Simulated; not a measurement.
One start relaxed at several levels (unnamed code in def2-TZVP; correlated levels with the program's default frozen cores; PBE unrestricted, r2SCAN unrestricted, B3LYP (VWN5) unrestricted, PBE0 unrestricted, CCSD(T) unrestricted): NaF, multiplicity 1.

```xyz
2

Na    -0.4755    -0.3750    -0.6319
F      0.4755     0.3750     0.6319
```
Charge 0, spin multiplicity 1.

CCSD(T) started from a stationary point reached with PBE0/def2-TZVP. Bonds are judged by distance (1.2 times the sum of covalent radii, 1.32 for bridging hydrogen, 1.5 where pieces are held stiffly; atoms across a flat four-ring of two O, N, S or halogen bridges, and doubly bridged s-block atoms, are not joined).

| level | first stationary point | lowering from it (kcal/mol) | final structure | point group | F–Na bonds (Å) | lowest mode (cm⁻¹) | rough cost (core-s, shared machine) |
|---|---|---|---|---|---|---|---|
| PBE | minimum | 0.0 | same bonds | C∞v | 1.940 | 520 | 20 |
| r2SCAN | minimum | 0.0 | same bonds | C∞v | 1.928 | 539 | 20 |
| B3LYP (VWN5) | minimum | 0.0 | same bonds | C∞v | 1.928 | 537 | 20 |
| PBE0 | minimum | 0.0 | same bonds | C∞v | 1.922 | 540 | 10 |
| CCSD(T) | minimum | 0.0 | same bonds | C∞v | (withheld) | (withheld) | 400 (from a pre-relaxed start) |

### Question
Estimate the withheld CCSD(T) entries.

### Answer

- CCSD(T), F–Na bonds (Å): 1.921
- CCSD(T), lowest mode (cm⁻¹): 545

No other multiplicity that converged ends lower.
PBE, r2SCAN, B3LYP (VWN5), PBE0: At the end point <S²> = 0.00.
CCSD(T): At the end point <S²> of the reference = 0.00.
CCSD(T): Frozen core orbitals: 2, fewer than the noble-gas cores hold.
